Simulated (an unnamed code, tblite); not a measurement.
Cost and result up the ladder for Ag(en)Br2 (C2H8AgBr2N2) (15 atoms). Total charge 0; doublet. Geometry: PBE-D4/def2-SVP.

```xyz
15

Ag   -1.614    0.197   -0.869
N    -0.607    0.481    1.205
C     0.681   -0.223    1.231
C     1.419   -0.033   -0.101
N     0.580   -0.481   -1.218
H    -0.514    1.494    1.353
H    -1.290    0.141    1.893
H     1.341    0.098    2.068
H     0.474   -1.303    1.384
H     1.634    1.046   -0.250
H     2.403   -0.552   -0.054
H     0.563   -1.504   -1.322
H     0.846   -0.093   -2.131
Br   -2.104   -0.180   -3.305
Br   -3.813    0.912    0.114
```

The unnamed code on 6 threads of Intel Xeon on a shared host; xTB runs through tblite on one thread. Times are rough, summed over both states, and most runs start from the orbitals of an earlier one. PBE0-D4/def2-TZVP serves as the yardstick here, not as an exact answer. The other state is a singlet.

In the def2 sets Ag takes a core potential; there is no spin–orbit coupling. The xTB rows come from tblite. No other spin state of charge 0 was run.

Raw xTB energies of ions are shifted by several eV, and xTB has no spin-polarisation term.

```
                            level  functions  wall time  vertical IE (eV)  difference from PBE0-D4/def2-TZVP (eV)                            remarks
                         GFN2-xTB         51          –             12.52                                    4.48                                  –
                         GFN1-xTB         59          –             11.72                                    3.68                                  –
revPBE-D4/def2-TZVP (with forces)        308       12 s              7.52                                   -0.52  restricted, untested (+1 singlet)
                 PBE-D4/def2-TZVP        308       14 s              7.53                                   -0.51  restricted, untested (+1 singlet)
                PBE0-D4/def2-TZVP        308       29 s              8.04                                    0.00                                  –
```

Wall time of the runs with 15 atoms in the input: revPBE-D4/def2-TZVP single point in the unnamed code (2 runs), 3.4 to 9 s each on 6 threads; PBE-D4/def2-TZVP single point in the unnamed code (2 runs), 3.5 to 11 s each on 6 threads; PBE0-D4/def2-TZVP single point in the unnamed code (2 runs), 7.5 to 21 s each on 6 threads. They ran on Intel Xeon at 2.7 GHz. The times give a sense of scale, and aren't a controlled comparison. The machines were shared, so the times are rough. The unnamed code was a development build.
